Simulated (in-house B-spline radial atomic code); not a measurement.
## RPA and G0W0 on HSE06: Og

Configuration [Rn] 5f14 6d10 7s2 7p6, mean-field start HSE06. Computed with a B-spline radial code for spherical atoms: all electrons, scalar-relativistic (spin-free one-electron X2C), finite nucleus, each spin shell either full or empty, empty states to l = 9 with an (l + 1/2)⁻⁴ tail; G0W0 by contour deformation at full frequency.

Without the two-electron picture change, the correlation of inner shells comes somewhat too large for so heavy an element.

Spin-orbit coupling, left out, splits p levels strongly here.

Command:
```bash
python run_gw.py task.json out
```
Settings (radii: box in bohr, nucleus in fm):
```
Z                        118
electrons                118
configuration            [Rn] 5f14 6d10 7s2 7p6
hamiltonian              x2c
method                   hse06
lmax                     9
rms_radius               6.13519
spin_polarised           False
box_radius               40
intervals                71
```

Run time, properties included: 18 s on 1 thread of Arm Neoverse N1, with other jobs on the host.

Energies (hartree):

```tsv
term	value
mean-field total	-54325.61234
Hartree-Fock functional on these orbitals	-54307.20095
direct second order	-13.025
second-order exchange	3.1042
SOSEX correction	2.9546
```

Q: What is the RPA correlation energy, and what remains with SOSEX?

A: RPA gives -11.531 hartree (-2.66 eV per electron); RPA + SOSEX gives -8.5764, and the second-order doubles -9.9212 hartree (no singles). RPA lacks exchange-type terms and so overcorrelates at short range.

Quasi-particle levels (eV):

```json
{"level": "7p", "occupied": "yes", "mean field": "-7.884", "Σx - vxc": "-2.72", "Σc": "?", "QP weight": "?", "G0W0": "?"}
{"level": "8s", "occupied": "no", "mean field": "-1.007", "Σx - vxc": "1.90", "Σc": "-0.67", "QP weight": "0.964", "G0W0": "0.221"}
```

G0W0 = mean field + (Σx - vxc) + Σc, with Σc (partial-wave tail included) taken at the quasi-particle energy. Only the outer levels were computed. Levels of low weight are left out. An empty level above zero is unbound and depends on the box.

Q: Where does G0W0 put 7p?

A: At -11.110 eV, with Σc = -0.51 eV and a quasi-particle weight of 0.878.
